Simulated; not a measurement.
**Molecular dynamics of B$_{9}$N$_{10}$**

Input:

```yaml
crystal:
  lattice:
    - [7.53, 0.0, 0.0]
    - [-3.765, 6.521171, 0.0]
    - [0.0, 0.0, 12.0]
  atoms:
    - { symbol: B, position: [-0.00983471, 0.00317862, 0.10979071] }
    - { symbol: "N", position: [0.22890151, 0.12274508, 0.09555515] }
    - { symbol: B, position: [-0.00309812, 0.33922528, 0.07851736] }
    - { symbol: "N", position: [0.22128252, 0.45210439, 0.08023351] }
    - { symbol: B, position: [-0.0031182, 0.67402448, 0.07836919] }
    - { symbol: "N", position: [0.22124712, 0.78552083, 0.08026758] }
    - { symbol: B, position: [0.33750408, 0.00484615, 0.0808183] }
    - { symbol: "N", position: [0.55508634, 0.11874236, 0.0705022] }
    - { symbol: B, position: [0.33767064, 0.34920432, 0.08064085] }
    - { symbol: "N", position: [0.55514942, 0.45280507, 0.07016894] }
    - { symbol: B, position: [0.3329587, 0.67465536, 0.07807423] }
    - { symbol: "N", position: [0.55395464, 0.78512505, 0.07658842] }
    - { symbol: B, position: [0.66679434, 0.00792202, 0.07517721] }
    - { symbol: "N", position: [0.88527043, 0.11982737, 0.08192559] }
    - { symbol: B, position: [0.66644445, 0.34138959, 0.0710277] }
    - { symbol: "N", position: [0.88757812, 0.4519549, 0.07220263] }
    - { symbol: B, position: [0.66694204, 0.67536304, 0.07480118] }
    - { symbol: "N", position: [0.88533814, 0.78184167, 0.081523] }
    - { symbol: "N", position: [0.12857873, 0.07273751, 0.21131564], spin: 0.49 }
magnetization:
  spin_polarized: true
basis:
  ecutwfc: 420.0
kpoints:
  mp_grid: { grid: [2, 2, 1] }
hamiltonian:
  xc: pbe
scf:
  occupations: { method: fermi_dirac, width: 0.02 }
  lower_state_search: "off"
md:
  timestep: 1
  n_steps: 170
  ensemble: nvt_langevin
  temperature: 300.0
  initial_velocities: maxwell_boltzmann
  seed: 351533
  friction: 0.05
```

Launched with:

```bash
$ dft run input.yaml --threads 2 --pin off --max-ram 5120MiB --backend cpu --events-out ev --progress --plain --runs-dir out
```

It starts from a relaxed structure.

Output, in part (step lines):

```
md step     0: t =     0.00 fs  T =   284.2 K  F+E_penalty+E_count = -5261.13772318 eV  E_kin = 0.698004 eV  (14 SCF iters)
md step     1: t =     1.00 fs  T =   280.7 K  F+E_penalty+E_count = -5261.12054697 eV  E_kin = 0.689369 eV  (9 SCF iters)
md step     2: t =     2.00 fs  T =   266.7 K  F+E_penalty+E_count = -5261.07277700 eV  E_kin = 0.654889 eV  (9 SCF iters)
md step     3: t =     3.00 fs  T =   212.8 K  F+E_penalty+E_count = -5261.00498800 eV  E_kin = 0.522646 eV  (9 SCF iters)
md step     4: t =     4.00 fs  T =   191.5 K  F+E_penalty+E_count = -5260.92904680 eV  E_kin = 0.470354 eV  (8 SCF iters)
md step     5: t =     5.00 fs  T =   144.9 K  F+E_penalty+E_count = -5260.84742745 eV  E_kin = 0.355801 eV  (8 SCF iters)
md step     6: t =     6.00 fs  T =   115.4 K  F+E_penalty+E_count = -5260.77275883 eV  E_kin = 0.283311 eV  (8 SCF iters)
md step     7: t =     7.00 fs  T =   100.5 K  F+E_penalty+E_count = -5260.72959845 eV  E_kin = 0.246727 eV  (8 SCF iters)
[... lines left out ...]
md step   170: t =   170.00 fs  T =   232.5 K  F+E_penalty+E_count = -5260.23098070 eV  E_kin = 0.571051 eV  (8 SCF iters)
```

The steps, from the saved trajectory:

```json
{"time (fs)": "0.0", "T (K)": "284", "potential energy less start (eV)": "0.000"}
{"time (fs)": "5.0", "T (K)": "145", "potential energy less start (eV)": "0.290"}
{"time (fs)": "10.0", "T (K)": "181", "potential energy less start (eV)": "0.359"}
{"time (fs)": "15.0", "T (K)": "259", "potential energy less start (eV)": "0.337"}
{"time (fs)": "20.0", "T (K)": "232", "potential energy less start (eV)": "0.469"}
{"time (fs)": "25.0", "T (K)": "210", "potential energy less start (eV)": "0.503"}
{"time (fs)": "30.0", "T (K)": "192", "potential energy less start (eV)": "0.710"}
{"time (fs)": "35.0", "T (K)": "209", "potential energy less start (eV)": "0.708"}
{"time (fs)": "40.0", "T (K)": "309", "potential energy less start (eV)": "0.575"}
{"time (fs)": "45.0", "T (K)": "253", "potential energy less start (eV)": "0.604"}
{"time (fs)": "50.0", "T (K)": "278", "potential energy less start (eV)": "0.709"}
{"time (fs)": "55.0", "T (K)": "321", "potential energy less start (eV)": "0.642"}
{"time (fs)": "60.0", "T (K)": "281", "potential energy less start (eV)": "0.684"}
{"time (fs)": "65.0", "T (K)": "347", "potential energy less start (eV)": "0.546"}
{"time (fs)": "70.0", "T (K)": "356", "potential energy less start (eV)": "0.595"}
{"time (fs)": "75.0", "T (K)": "363", "potential energy less start (eV)": "0.529"}
{"time (fs)": "80.0", "T (K)": "290", "potential energy less start (eV)": "0.704"}
{"time (fs)": "85.0", "T (K)": "300", "potential energy less start (eV)": "0.684"}
{"time (fs)": "90.0", "T (K)": "340", "potential energy less start (eV)": "0.709"}
{"time (fs)": "95.0", "T (K)": "287", "potential energy less start (eV)": "0.831"}
{"time (fs)": "100.0", "T (K)": "288", "potential energy less start (eV)": "0.788"}
{"time (fs)": "105.0", "T (K)": "232", "potential energy less start (eV)": "0.833"}
{"time (fs)": "110.0", "T (K)": "251", "potential energy less start (eV)": "0.691"}
{"time (fs)": "115.0", "T (K)": "355", "potential energy less start (eV)": "0.476"}
{"time (fs)": "120.0", "T (K)": "303", "potential energy less start (eV)": "0.777"}
{"time (fs)": "125.0", "T (K)": "308", "potential energy less start (eV)": "0.815"}
{"time (fs)": "130.0", "T (K)": "315", "potential energy less start (eV)": "0.585"}
{"time (fs)": "135.0", "T (K)": "276", "potential energy less start (eV)": "0.739"}
{"time (fs)": "140.0", "T (K)": "394", "potential energy less start (eV)": "0.891"}
{"time (fs)": "145.0", "T (K)": "298", "potential energy less start (eV)": "0.912"}
{"time (fs)": "150.0", "T (K)": "419", "potential energy less start (eV)": "0.655"}
{"time (fs)": "155.0", "T (K)": "319", "potential energy less start (eV)": "0.658"}
{"time (fs)": "160.0", "T (K)": "305", "potential energy less start (eV)": "0.579"}
{"time (fs)": "165.0", "T (K)": "315", "potential energy less start (eV)": "0.721"}
{"time (fs)": "170.0", "T (K)": "233", "potential energy less start (eV)": "0.907"}
```

The run went to its last step. A run of 0.17 ps of so small a system gives no equilibrium averages. Limits of this set-up: slab without dipole correction.

Mean squared displacements from the first frame to the last, about the centre of mass: B 0.01 Å², N 0.01 Å².

Last frame:

```xyz
19
Lattice="7.5300 0.0000 0.0000 -3.7650 6.5212 0.0000 0.0000 0.0000 12.0000" Properties=species:S:1:pos:R:3
B -0.092 0.021 1.187
N 1.273 0.826 1.031
B -1.323 2.246 0.893
N -0.065 2.979 0.861
B -2.574 4.504 0.857
N -1.268 5.172 0.744
B 2.552 0.134 0.820
N 3.779 0.826 0.746
B 1.179 2.291 0.943
N 2.502 2.999 0.919
B -0.042 4.446 0.801
N 1.222 5.197 0.851
B 5.003 0.086 0.766
N 6.220 0.828 0.799
B 3.744 2.249 0.911
N 4.992 3.081 0.939
B 2.420 4.443 0.947
N 3.629 5.147 0.916
N 0.691 0.450 2.511
```

Run time: 22 min on 2 threads of Arm Neoverse V2 (shared host), peak memory 1 GiB.
